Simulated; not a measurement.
Reaction (redistribution): `[NH2][Al]([Cl])[Br]` + `C[NH][Al]([F])[Cl]` → `[NH2][Al]([Cl])[Cl]` + `C[NH][Al]([F])[Br]`

Program: an electronic-structure code. Geometries: PBE0-D4/def2-TZVP. ΔE: electronic, gas phase. CCSD(T)/CBS is the MP2 limit (def2-TZVPP, def2-QZVPP) plus CCSD(T) − MP2 in def2-TZVPP, frozen cores. DFT in def2-TZVPP. For Br outer-core shells are correlated without core-valence functions, which leaves a few kJ/mol of doubt a bond. Scalar relativity is left out up to krypton. Each species was taken in one conformer, which may not be the lowest.

```
  level  ΔE (eV)
ωB97M-V     0.00
 r2SCAN     0.00
   PBE0     0.00
r2SCANh     0.00
```

**Question.** What does CCSD(T)/CBS give? (Estimate.)

**Answer.** The program gave: 0.00 eV. The listed levels differ from it by 0.00, 0.00, 0.00, 0.00 eV.

Largest T1 diagnostic among the species: 0.011.

Leaving LDA and LC-ωPBE aside and taking each functional with its dispersion term where it has one, the values, not all of them listed here, spread over 0.01 eV, from B97M-V to revPBE-D4.

CCSD(T)/CBS has its own doubt, a few kJ/mol and more with outer-core shells, so smaller differences from it don't rank the levels.

Wall-clock times of runs on species here (6 to 9 atoms): revPBE-D4/def2-TZVPP single point (4 runs), 1.4 to 2.3 s each; PBE0-D4/def2-TZVP vibrational analysis (4 runs), 55 s to 3 min each. They ran on 2 to 4 threads of Arm Neoverse V2 or virtual AMD Turin (where recorded). Some hosts were shared with other jobs. The program was a development build.
